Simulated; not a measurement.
A structure relaxed at PBE0-D4/def2-TZVP, charge 0, multiplicity 1:

| atom | x (Å) | y (Å) | z (Å) |
| --- | --- | --- | --- |
| C1 | -0.0567 | 1.3062 | -0.4590 |
| C2 | 0.5502 | -0.0488 | -0.2056 |
| Si3 | -0.3852 | -1.4516 | 0.5430 |
| S4 | 1.0935 | -0.3844 | 1.5566 |
| H5 | -0.8602 | 1.5213 | 0.2482 |
| H6 | -0.4715 | 1.3493 | -1.4706 |
| H7 | 0.6902 | 2.0994 | -0.3667 |
| H8 | 1.3466 | -0.3150 | -0.8977 |
| H9 | -0.1077 | -2.8458 | 0.1311 |
| H10 | -1.7992 | -1.2307 | 0.9207 |

(1) Give its formula and SMILES.

(2) Summarise the bond lengths by kind.

## Answers

(1) C2H6SSi, `CC1[SiH2]S1`.

(2) 1 × C–C 1.506 Å; 4 × C–H 1.088 to 1.094 Å; 1 × C–Si 1.845 Å; 1 × C–S 1.874 Å; 1 × S–Si 2.086 Å; 2 × H–Si 1.480 Å.

All numbers were calculated with an electronic-structure code.

Wall times of runs on this molecule (10 atoms): PBE0-D4/def2-TZVP relaxation, 35 s; PBE0-D4/def2-TZVP vibrational analysis, 3.2 min. They ran on 2 threads of Arm Neoverse V1. The hosts were shared with other jobs. The program was a development build.
